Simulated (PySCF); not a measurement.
**Oscillator strengths, rates and cross-sections**

C6H7NO2.
SMILES: `O=C1CCC[C@@H](C#N)O1`

Method used: TDDFT wB97X-D/def2-SVPD, vertical, gas phase, core orbitals frozen in the response in PySCF 2.14.0, density-fitted response routines. Isolated species at its GFN2-xTB geometry (one conformer only).

Computed singlets with f of 0.002 or more:

```csv
state,ν̃ (cm⁻¹),f
S3,62960,0.014
S4,64930,0.020
S5,65780,0.115
S6,66460,0.0058
S7,67350,0.014
S8,67680,0.0065
```

Question: Give A, τ, |μ| and ∫σ dE for each state.

Answer: Relations used (vacuum, state to state): A = 0.6670 f ν̃² s⁻¹ (ν̃ in cm⁻¹); τ = 1/A; f = (2/3) ΔE |μ|² in atomic units; ∫σ dE = 109.76 f Mb·eV.

```tsv
state	A (s⁻¹)	τ	|μ| (D)	∫σ dE (Mb·eV)
S3	3.6×10⁷	27 ns	0.68	1.5
S4	5.7×10⁷	18 ns	0.81	2.2
S5	3.3×10⁸	3 ns	1.93	13
S6	1.7×10⁷	58 ns	0.43	0.64
S7	4.1×10⁷	24 ns	0.65	1.5
S8	2.0×10⁷	51 ns	0.45	0.71
```

The rates are for emission to S0 at the absorption energy, with no other channel.

Question: How much energy does a mole of photons resonant with S5 carry?

Answer: 8.156 eV × 96.485 = 787 kJ/mol (188 kcal/mol).

Question: By what factor does the largest A in the list exceed the smallest?

Answer: S5 has 19 times the rate of S6.

Question: Which computed singlets stay under f = 0.002?

Answer: S1 (5.64 eV, f 0.0006) and S2 (7.59 eV, f 0.0005).

Time: 65 s wall (grids of density and orbitals included); peak memory 1.1 GiB. Hardware: an Arm Neoverse V1 with one thread, no GPU, shared host.
